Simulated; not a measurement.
The numbers below are computed, except where a source is named.
Species: Og. Configuration: [Rn] 5f14 6d10 7s2 7p6 (a chosen configuration; the ground configuration is not known).

Level of theory: Dirac Kohn-Sham, OLYP, spin-unpolarised, spherical densities, finite nucleus; Fermi nuclear charge, rms radius 6.14 fm (estimated from 0.836 A^(1/3) + 0.57 fm) (a radial shooting solver on a logarithmic mesh with Libxc functionals).

Energy parts (eV):
part                       energy
total                 -1492733.30
kinetic                2281071.69
electron-nucleus      -4272062.24
Hartree                 520038.34
exchange-correlation    -21781.08

Orbitals (lengths in bohr, moments of r in powers of bohr):
orbital  occ.  eigenvalue (eV)      <r^4>       <r>      <r^2>
1s1/2       2        -221528.5  4.398e-08  0.008828  0.0001158
2s1/2       2        -46282.42  5.037e-06   0.03613   0.001625
2p1/2       2        -45398.40  2.487e-06   0.02738   0.001007
2p3/2       4        -30629.36  9.219e-06   0.04195   0.002154
3s1/2       2        -12572.36  0.0001849   0.09677    0.01091
3p1/2       2        -12079.66  0.0001448   0.08866   0.009369
3p3/2       4        -8473.873  0.0003704    0.1146    0.01535
3d3/2       4        -7642.600  0.0002198   0.09737    0.01116
3d5/2       6        -7072.386  0.0002750    0.1042    0.01264
4s1/2       2        -3701.608   0.003451    0.2078    0.04906
4p1/2       2        -3446.124   0.003243    0.2024    0.04697
4p3/2       4        -2399.665   0.007196    0.2491    0.07063
4d3/2       4        -1989.940   0.006668    0.2399    0.06633
4d5/2       6        -1831.888   0.007985    0.2517    0.07282
4f5/2       6        -1296.307   0.006242    0.2304    0.06114
4f7/2       8        -1248.959   0.006784    0.2359    0.06394
5s1/2       2        -1023.211    0.04794    0.4074     0.1861
5p1/2       2        -903.4082    0.05075    0.4109     0.1901
5p3/2       4        -591.3355     0.1098    0.4996     0.2802
5d3/2       4        -413.7156     0.1374    0.5216     0.3081
5d5/2       6        -371.4618     0.1650    0.5463     0.3377
5f5/2       6        -158.0417     0.2832    0.6052     0.4223
5f7/2       8        -148.2036     0.3107    0.6193     0.4421
6s1/2       2        -218.8647     0.7189    0.8052     0.7215
6p1/2       2        -171.6505     0.8872    0.8440     0.7953
6p3/2       4         -96.9151      2.178     1.054      1.240
6d3/2       4         -39.4050      4.901     1.259      1.793
6d5/2       6         -32.3938      6.388     1.340      2.035
7s1/2       2         -27.0143      19.19     1.802      3.630
7p1/2       2         -14.5794      36.63     2.077      4.874
7p3/2       4          -5.2534      176.1     2.968      10.15

The highest occupied level is 7p3/2 at -5.253 eV. Summed over all electrons, <r^2> = 98.47 bohr^2, which gives a Langevin (diamagnetic) susceptibility term of -78 x 10^-6 cm^3/mol.

Run on one thread of a shared host, so times are rough (Arm Neoverse N1): 0.3 s of CPU time, 0.3 s wall, 15 iterations on 2440 mesh points.
